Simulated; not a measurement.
Harmonic frequencies (cm⁻¹) at PBE0-D4/def2-TZVP from the program: 58, 122, 145, 188, 246, 278, 308, 481, 528, 667, 735, 770, 829, 879, 889, 918, 1276, 1439, 1447, 2229, 2680, 3055, 3141, 3152.

Each molecule was computed in one conformer, which needn't be the lowest.

**Question.** Which molecule is it?
A. `CS[SiH](F)S`
B. `C[SiH](F)SS`
C. `BC(F)[SiH2]F`
D. `[OH][SnH]1[NH][SiH2]1`

**Answer.** B.

Wall-clock times of runs on species here: PBE0-D4/def2-TZVP vibrational analysis (4 runs), 58 s to 2.7 min each. They ran on 4 threads of AMD EPYC 7B13 or Arm Neoverse V2 (where recorded). Some shared hosts; development build.
